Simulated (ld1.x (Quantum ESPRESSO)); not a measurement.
**Building the TM potential for U (LDA (PZ), scalar-relativistic).**

```
Element                 : uranium (U)
Generator               : ld1.x (Quantum ESPRESSO) 7.5
Type                    : norm-conserving Troullier–Martins (Kleinman–Bylander form)
Functional              : LDA (PZ)
Relativity              : scalar-relativistic
Frozen core             : [Rn]
Valence charge          : 6
Reference configuration : 5f3 6d1 7s0 7p0 (charge +2)
Partial waves           : 7p (bound, empty): rc 3.35 bohr; 6d (bound): rc 4.10 bohr; 5f (bound): rc 1.45 bohr; 7s (bound, empty): rc 3.30 bohr
Local potential         : the s channel
Core correction         : a·sin(br)/r model core inside 0.90 bohr
```

Poles of the logarithmic derivatives, all-electron (AE) and pseudo (PS). s: poles at -0.7, 2.3 (AE) and -0.7, 1.6, 4.1 (PS) Ry. p: poles at -2.7, 0.1, 3.4 (AE) and -0.0, 2.5 (PS) Ry. d: poles at -0.9, 1.4 (AE) and -0.9, 1.7 (PS) Ry. f: poles at -1.2, 0.7, 3.5 (AE) and -1.2, 1.2 (PS) Ry. Test radius 4.47 bohr.

* Cutoffs needed: 100 Ry and 120 Ry (the cutoffs (Ry, on a coarse ladder) from which the occupation-weighted sum of valence levels, in a spherical-Bessel basis at the reference potential, stays within 10 and 1 mRy of its value at 400 Ry)
* Ghost test: no extra level below or beside the all-electron valence levels (p, d, f, s tested) (spherical-Bessel basis up to 400 Ry, 20 bohr box)
* Configuration tests: 5 of 9 tests not solved or not reliable; not counted: 5f3 6d0 7s0 7p0 (solver errors, printed error -135 meV); 5f2 6d2 7s1 7p0 (solver errors, printed error -611 meV); 5f3 6d1 7s0 7p0 (spin-polarised) (solver errors, printed error +62 meV)

Cost: the run behind this took 2.1 s on one thread (processor not recorded).
